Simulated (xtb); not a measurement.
xtb input (GFN2-xTB):

```bash
xtb mol.xyz --gfn 2 --ohess tight --chrg 0 --uhf 1
```
mol.xyz:
```
19

C      1.48231304     1.47581555     0.07819254
N      1.02511260     0.24131820     0.56364938
C      1.93676147    -0.44804195     1.60784670
C      0.04389734    -0.55101736     0.01131418
O      0.04578674    -1.75477820     0.06456733
N     -0.89489833     0.11977929    -0.67387559
C     -1.57939696     1.33550686    -0.18870553
C     -1.82565788    -0.68294863    -1.49959498
H      1.07231689     1.78128781    -0.85363093
H      2.32447673     1.97645966     0.54787849
H      1.34287777    -1.23359382     2.10910353
H      2.26473945     0.31379730     2.29874496
H      2.74450383    -0.86019647     1.07789224
H     -2.50817873     1.02407710     0.39091275
H     -1.79666119     1.99234524    -0.98693153
H     -0.94000846     1.82268127     0.50684608
H     -1.21347277    -1.46868243    -2.02078484
H     -2.32353291    -0.08898936    -2.24759940
H     -2.57816238    -1.11012221    -0.89449765
```

Output:

```
-----------------------------------------------------------
     |                   =====================                   |
     |                           x T B                           |
     |                   =====================                   |
     |                         S. Grimme                         |
     |          Mulliken Center for Theoretical Chemistry        |
     |                    University of Bonn                     |
      -----------------------------------------------------------

   xtb is free software: you can redistribute it and/or modify it under
   the terms of the GNU Lesser General Public License as published by
   the Free Software Foundation, either version 3 of the License, or
   (at your option) any later version.

   xtb is distributed in the hope that it will be useful,
   but WITHOUT ANY WARRANTY; without even the implied warranty of
   MERCHANTABILITY or FITNESS FOR A PARTICULAR PURPOSE.  See the
   GNU Lesser General Public License for more details.

   Cite this work as:
   * C. Bannwarth, E. Caldeweyher, S. Ehlert, A. Hansen, P. Pracht,
     J. Seibert, S. Spicher, S. Grimme, WIREs Comput. Mol. Sci., 2020, 11,
     e01493. DOI: 10.1002/wcms.1493

   for GFN2-xTB:
   * C. Bannwarth, S. Ehlert and S. Grimme., J. Chem. Theory Comput., 2019,
     15, 1652-1671. DOI: 10.1021/acs.jctc.8b01176
   for GFN1-xTB:
   * S. Grimme, C. Bannwarth, P. Shushkov, J. Chem. Theory Comput., 2017,
     13, 1989-2009. DOI: 10.1021/acs.jctc.7b00118
   for GFN0-xTB:
   * P. Pracht, E. Caldeweyher, S. Ehlert, S. Grimme, ChemRxiv, 2019, preprint.
     DOI: 10.26434/chemrxiv.8326202.v1
   for GFN-FF:
   * S. Spicher and S. Grimme, Angew. Chem. Int. Ed., 2020, 59, 15665-15673.
     DOI: 10.1002/anie.202004239

   for ALPB and GBSA implicit solvation:
   * S. Ehlert, M. Stahn, S. Spicher, S. Grimme, J. Chem. Theory Comput.,
     2021, 17, 4250-4261. DOI: 10.1021/acs.jctc.1c00471

   for ddCOSMO and CPCM-X implicit solvation:
   * M. Stahn, S. Ehlert, S. Grimme, J. Phys. Chem. A,
     2023, XX, XXXX-XXXX. DOI: 10.1021/acs.jpca.3c04382

   for DFT-D4:
   * E. Caldeweyher, C. Bannwarth and S. Grimme, J. Chem. Phys., 2017,
     147, 034112. DOI: 10.1063/1.4993215
   * E. Caldeweyher, S. Ehlert, A. Hansen, H. Neugebauer, S. Spicher,
     C. Bannwarth and S. Grimme, J. Chem. Phys., 2019, 150, 154122.
     DOI: 10.1063/1.5090222
   * E. Caldeweyher, J.-M. Mewes, S. Ehlert and S. Grimme, Phys. Chem. Chem. Phys.
     2020, 22, 8499-8512. DOI: 10.1039/D0CP00502A

   for sTDA-xTB:
   * S. Grimme and C. Bannwarth, J. Chem. Phys., 2016, 145, 054103.
     DOI: 10.1063/1.4959605

   in the mass-spec context:
   * V. Asgeirsson, C. Bauer and S. Grimme, Chem. Sci., 2017, 8, 4879.
[...]
eigval :       -0.00    -0.00    -0.00     0.00     0.00     0.00
eigval :       79.52    95.21   108.09   128.22   164.54   229.43
eigval :      241.23   303.46   333.29   356.02   374.79   397.62
eigval :      510.40   550.17   563.34   646.82   773.00   946.58
eigval :     1005.18  1047.82  1051.73  1091.80  1100.45  1112.08
eigval :     1130.19  1236.14  1286.88  1317.33  1375.21  1389.61
eigval :     1404.13  1417.35  1437.50  1456.47  1464.71  1471.51
eigval :     1477.96  1482.99  1497.93  1681.15  2912.27  2926.02
eigval :     2972.42  2975.08  2990.00  2998.15  3027.62  3037.02
eigval :     3051.68  3146.45  3196.02
 reduced masses (amu)
   1: 10.78   2: 11.31   3: 11.93   4: 11.78   5: 11.06   6: 10.44   7: 10.22   8:  4.88
   9:  4.99  10:  4.97  11:  2.62  12: 10.05  13:  7.07  14: 11.05  15: 10.09  16:  8.53
  17:  3.63  18:  9.69  19:  7.01  20:  7.20  21: 10.87  22: 12.24  23: 11.81  24:  9.85
  25:  5.29  26:  4.44  27:  4.70  28:  3.25  29:  3.89  30:  6.32  31:  4.36  32: 12.29
  33: 10.75  34:  9.94  35:  4.48  36:  3.72  37:  2.58  38:  3.02  39:  8.45  40:  1.82
  41:  1.59  42:  1.57  43:  2.73  44:  1.94  45:  2.15  46: 13.19  47:  1.78  48:  1.76
  49:  1.92  50:  1.62  51:  1.49  52:  1.61  53:  1.70  54:  1.72  55:  1.72  56:  1.41
  57:  2.16
 IR intensities (km·mol⁻¹)
   1:  0.47   2:  1.32   3:  0.00   4:  0.14   5:  0.34   6:  1.67   7:  6.19   8:  1.74
   9:  3.20  10:  0.83  11:  2.47  12:  3.50  13:  3.17  14:  5.43  15: 15.10  16:  4.11
  17: 19.03  18:  4.73  19: 37.30  20: 10.22  21:  3.24  22: 35.64  23:  3.15  24:  4.57
  25:  1.28  26: 14.25  27:  3.62  28:  1.32  29:  9.07  30:172.75  31: 21.67  32: 35.36
  33: 54.21  34:151.97  35: 73.14  36: 35.30  37:  2.97  38: 25.21  39:  6.09  40: 13.01
  41:  2.30  42:  8.22  43:  1.48  44:  5.00  45: 13.42  46:488.80  47: 50.99  48: 57.32
  49: 27.01  50: 33.43  51: 36.86  52: 40.60  53: 11.72  54:  2.97  55:  8.11  56:  5.63
  57: 21.01
 Raman intensities (Ä⁴*amu⁻¹)
   1:  0.00   2:  0.00   3:  0.00   4:  0.00   5:  0.00   6:  0.00   7:  0.00   8:  0.00
   9:  0.00  10:  0.00  11:  0.00  12:  0.00  13:  0.00  14:  0.00  15:  0.00  16:  0.00
  17:  0.00  18:  0.00  19:  0.00  20:  0.00  21:  0.00  22:  0.00  23:  0.00  24:  0.00
  25:  0.00  26:  0.00  27:  0.00  28:  0.00  29:  0.00  30:  0.00  31:  0.00  32:  0.00
  33:  0.00  34:  0.00  35:  0.00  36:  0.00  37:  0.00  38:  0.00  39:  0.00  40:  0.00
  41:  0.00  42:  0.00  43:  0.00  44:  0.00  45:  0.00  46:  0.00  47:  0.00  48:  0.00
  49:  0.00  50:  0.00  51:  0.00  52:  0.00  53:  0.00  54:  0.00  55:  0.00  56:  0.00
  57:  0.00
 output can be read by thermo (or use thermo option).
 writing <g98.out> molden fake output.
 recommended (thermochemical) frequency scaling factor: 1.0
           -------------------------------------------------
          |             Thermodynamic Functions             |
           -------------------------------------------------

c1  symmetry found (for desy threshold:  0.10E+00) used in thermo

          ...................................................
          :                      SETUP                      :
          :.................................................:
          :  # frequencies                          51      :
          :  # imaginary freq.                       0      :
          :  linear?                             false      :
          :  only rotor calc.                    false      :
          :  symmetry                               c1      :
          :  rotational number                       1      :
          :  scaling factor                  1.0000000      :
          :  rotor cutoff                   50.0000000 cm⁻¹ :
          :  imag. cutoff                  -20.0000000 cm⁻¹ :
          :.................................................:

    mode    ω/cm⁻¹     T·S(HO)/kcal·mol⁻¹    T·S(FR)/kcal·mol⁻¹   T·S(vib)
   ------------------------------------------------------------------------
       1     79.52    -1.16361 ( 86.48%)    -0.91889 ( 13.52%)    -1.13053
       2     95.21    -1.05845 ( 92.93%)    -0.86557 (  7.07%)    -1.04482
       3    108.09    -0.98477 ( 95.62%)    -0.82801 (  4.38%)    -0.97791
       4    128.22    -0.88625 ( 97.74%)    -0.77743 (  2.26%)    -0.88379
       5    164.54    -0.74448 ( 99.15%)    -0.70359 (  0.85%)    -0.74413
       6    229.43    -0.56154 ( 99.77%)    -0.60513 (  0.23%)    -0.56164
       7    241.23    -0.53481 ( 99.82%)    -0.59027 (  0.18%)    -0.53491
   ------------------------------------------------------------------------

   temp. (K)  partition function   enthalpy   heat capacity  entropy
                                   cal/mol     cal/K/mol   cal/K/mol   J/K/mol
 298.15  VIB   722.                 4710.886     30.000     28.693
         ROT  0.328E+06              888.752      2.981     28.220
         INT  0.237E+09             5599.639     32.981     56.913
         TR   0.120E+28             1481.254      4.968     40.120
         TOT                        7080.8925    37.9494    97.0333   405.9873

       T/K    H(0)-H(T)+PV         H(T)/Eh          T*S/Eh         G(T)/Eh
   ------------------------------------------------------------------------
    298.15    0.112841E-01    0.168411E+00    0.461036E-01    0.122307E+00
   ------------------------------------------------------------------------

         :::::::::::::::::::::::::::::::::::::::::::::::::::::
         ::                  THERMODYNAMIC                  ::
         :::::::::::::::::::::::::::::::::::::::::::::::::::::
         :: total free energy         -26.060981419637 Eh   ::
         ::.................................................::
         :: total energy              -26.183288418609 Eh   ::
         :: zero point energy           0.157126524954 Eh   ::
         :: G(RRHO) w/o ZPVE           -0.034819525982 Eh   ::
         :: G(RRHO) contrib.            0.122306998972 Eh   ::
         :::::::::::::::::::::::::::::::::::::::::::::::::::::

optimized geometry written to: xtbopt.xyz

           -------------------------------------------------
          | TOTAL ENERGY              -26.183288418609 Eh   |
          | TOTAL ENTHALPY            -26.014877773140 Eh   |
          | TOTAL FREE ENERGY         -26.060981419637 Eh   |
          | GRADIENT NORM               0.000271313666 Eh/α |
          | HOMO-LUMO GAP               2.903076977077 eV   |
           -------------------------------------------------

------------------------------------------------------------------------
------------------------------------------------------------------------
 total:
 SCF:
 ANC optimizer:
Note: The following floating-point exceptions are signalling: IEEE_UNDERFLOW_FLAG IEEE_DENORMAL
normal termination of xtb
 analytical hessian:
```
